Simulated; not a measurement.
The structure below was handed to an optimiser as a first guess. [Al(Me)(OiPr)]+ (intended: SMILES [CH3][Al+][O]C(C)C), torsions set: C8-C7-C9-H14 = 120 deg, C9-C7-C8-H11 = 60 deg.

```xyz
16

Al    -0.1939     0.7519     1.5918
C     -0.0618     1.3624     3.4546
H     -0.3644     0.5439     4.1188
H     -0.7223     2.2245     3.6074
H      0.9750     1.6488     3.6685
O     -0.3398     0.2738     0.0669
C     -0.3882    -0.2430    -1.2904
C     -0.4468    -1.7556    -1.2120
C      0.8317     0.2651    -2.0326
H     -1.3044     0.1573    -1.7329
H      0.4300    -2.1402    -0.6934
H     -0.4734    -2.1755    -2.2144
H     -1.3422    -2.0732    -0.6803
H      0.5320     0.8510    -2.8996
H      1.4409     0.8859    -1.3783
H      1.4279    -0.5767    -2.3743
```
Charge +1, spin multiplicity 1.

Calculation: PBE/def2-TZVP, restricted.

After 18 energy evaluations the energy has fallen by 4.70 kcal/mol and the intended bonds are there. The end point (C1): very flat minimum (lowest mode 8i cm⁻¹; its symmetry is not resolved). The set torsions now read 63, 56°.

Final geometry:
```xyz
16

Al    -0.1683     0.7275     1.6429
C     -0.0129     1.2961     3.4700
H     -0.2979     0.4664     4.1325
H     -0.6809     2.1527     3.6389
H      1.0270     1.5909     3.6705
O     -0.3375     0.2751     0.1031
C     -0.3778    -0.2090    -1.2797
C     -0.5375    -1.7168    -1.2613
C      0.8647     0.2772    -2.0002
H     -1.2758     0.2643    -1.7066
H      0.3445    -2.2026    -0.8189
H     -0.6420    -2.0834    -2.2922
H     -1.4363    -2.0191    -0.7071
H      0.8104    -0.0183    -3.0574
H      0.9483     1.3717    -1.9637
H      1.7721    -0.1725    -1.5711
```

Bonds are judged by distance (1.2 times the sum of covalent radii, 1.32 for bridging hydrogen, 1.5 where pieces are held stiffly; atoms across a flat four-ring of two O, N, S or halogen bridges, and doubly bridged s-block atoms, are not joined).
